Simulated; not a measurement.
Reactions of CH4BFOS (`OCB(F)S`).

Gas-phase electronic energies from the program, PBE0-D4/def2-TZVP geometries. CCSD(T)/CBS adds triple-zeta CCSD(T) − MP2 to the extrapolated MP2 energy (def2 sets, frozen cores). This one scheme is used for every species, atoms too. Open shells (•) are unrestricted, without spin–orbit coupling. Spin–orbit coupling would lower the free atoms: a little for B, C, F, O, S. For Br outer-core shells are correlated without core-valence functions, so the limit isn't a true one: a few kJ/mol of doubt a bond, and 10 to 20 or more in all where bonds break to atoms. Scalar relativity is left out up to krypton. Each species was taken in one conformer, which may not be the lowest.

Order these by ΔE at CCSD(T)/CBS, lowest first. (Estimate.)
A. `OCB(F)S` + HBr → `OCB(F)Br` + H₂S
B. `OCB(F)S` → B• + C• + F• + 4 H• + O• + S•
C. `OCB(F)S` + `C1N[SiH2]O1` → `OCN1CO[SiH2]1` + `FBS`
D. `OCB(F)S` + CH₄ → `CCB(F)S` + H₂O
E. `OCB(F)S` → `F[B]S`• + `[CH2]O`•

D (-13.8 kcal/mol), A (-3.1 kcal/mol), C (+6.4 kcal/mol), E (+99.2 kcal/mol), B (+830.8 kcal/mol).

Largest T1 diagnostic: 0.017, for `F[B]S`•.

Wall-clock times of runs on species here: PBE0-D4/def2-TZVP vibrational analysis (10 runs), 0.8 s to 3.1 min each. They ran on 2 to 4 threads of various AMD EPYC and Arm Neoverse processors (where recorded). Some shared hosts; development build.
